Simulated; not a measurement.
Breaking the Al1–H2 bond in AlH5O2 (SMILES O.[OH][AlH2]) (multiplicity 1 held, fragments rigid). Energies count from the point at 1.584 Å.
Geometry at that point (charge 0, multiplicity 1):
```tsv
atom	x (Å)	y (Å)	z (Å)
Al	0.6369	-0.3381	-0.2165
H	1.1816	-1.6142	0.5474
H	1.6371	0.6731	-0.9246
O	-0.9788	-0.4324	-0.8683
H	-1.4064	-1.2539	-1.1093
O	-0.1270	0.9155	1.1627
H	-1.0434	0.9007	0.8291
H	0.1975	1.8242	1.1170
```

Signs of static correlation in cc-pV(D+d)Z, with CASSCF(2,2), from runs.

```tsv
R (Å)	T1 of restricted CCSD	⟨S²⟩ of UHF	largest double amplitude of restricted CCSD	weight of the CASSCF reference in MRCISD	CASSCF natural occupations
1.267	0.011	0.000	0.027	0.897	1.99 0.01
1.426	0.011	0.000	0.024	0.897	1.99 0.01
1.584	0.011	0.000	0.026	0.897	1.98 0.02
1.742	0.011	0.000	0.030	0.897	1.97 0.03
1.901	0.012	0.000	0.032	0.897	1.96 0.04
2.138	0.012	0.000	0.061	0.898	1.94 0.06
2.376	0.014	0.000	0.094	0.898	1.91 0.09
2.772	0.020	?	0.222	0.899	1.82 0.18
3.168	0.032	0.826	0.344	0.899	1.69 0.31
3.643	0.053	0.945	0.520	0.899	1.48 0.52
4.277	0.081	0.990	?	0.899	1.24 0.76
5.068	0.101	1.001	1.001	0.899	1.09 0.91
```

Problem. Some entries are withheld; supply them.

Solution. 
- 2.772, ⟨S²⟩ of UHF: 0.569
- 4.277, largest double amplitude of restricted CCSD: 0.776

Doubts at one or more of the structures used: a restricted determinant that unrestricted orbitals would lower (R-CCSD(T)/cc-pV(D+d)Z); other coupled-cluster roots lie near (R-CCSD(T)/cc-pV(D+d)Z); T1 above 0.05 (R-CCSD(T)/cc-pV(D+d)Z, U-CCSD(T)/cc-pV(D+d)Z); a spin-contaminated determinant (U-CCSD(T)/cc-pV(D+d)Z).
